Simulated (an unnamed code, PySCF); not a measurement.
Isomers of CH5InO: 1 is [CH3][InH][OH], 2 is [O](C)[InH2]; one conformer of each (the lowest of an xTB search), B3LYP-D3(BJ)/def2-TZVP minima.
Isomer 1 (charge 0, multiplicity 1):
```xyz
8

C     -1.39759    -0.11614     0.24135
In     0.58650     0.53284    -0.28397
O      1.89512    -0.95352     0.09328
H     -1.82203     0.54072     0.99983
H     -1.33573    -1.13108     0.62851
H     -2.04505    -0.09701    -0.63469
H      1.31065     1.95994    -0.92594
H      2.80814    -0.73575    -0.11839
```
Isomer 2 (charge 0, multiplicity 1):
```xyz
8

C     -1.276    -0.239     0.101
O     -0.022    -0.779    -0.247
In     1.706     0.228    -0.164
H     -1.725    -0.821     0.914
H     -1.226     0.808     0.430
H     -1.957    -0.284    -0.757
H      3.011    -0.754    -0.661
H      1.489     1.842     0.384
```

No zero-point or thermal terms.

Correlated levels freeze the cores. Filled d and f shells under p-block atoms count as core. CBS(a, b) extrapolates the correlation energy as X⁻³ and adds the Hartree–Fock energy of set b.

Programs: unnamed code; PySCF for the dispersion terms. Each number belongs to the level named beside it. In def2 rows elements past Kr take small-core potentials, without spin–orbit coupling.

PBE/def2-TZVPP gives 20.07 kcal/mol for the electronic energy of isomer 2 less that of isomer 1.

Problem. How do the other levels lie against it? Give each less PBE: PBE-D3(BJ)/def2-TZVPP, r2SCAN/def2-TZVPP, PBE0/def2-TZVPP, wB97M-V/def2-TZVPP, B2PLYP/def2-TZVPP, MP2/CBS(def2-TZVPP, def2-QZVPP), MP2/CBS(def2-TZVPP, def2-QZVPP) + ΔCCSD(T)/def2-TZVPP.

Solution. PBE-D3(BJ)/def2-TZVPP -0.03; r2SCAN/def2-TZVPP 0.08; PBE0/def2-TZVPP 0.12; wB97M-V/def2-TZVPP 0.19; B2PLYP/def2-TZVPP 0.36; MP2/CBS(def2-TZVPP, def2-QZVPP) 3.74; MP2/CBS(def2-TZVPP, def2-QZVPP) + ΔCCSD(T)/def2-TZVPP 1.92 kcal/mol. 6 of 7 lie above PBE; the widest gap is to MP2/CBS(def2-TZVPP, def2-QZVPP).
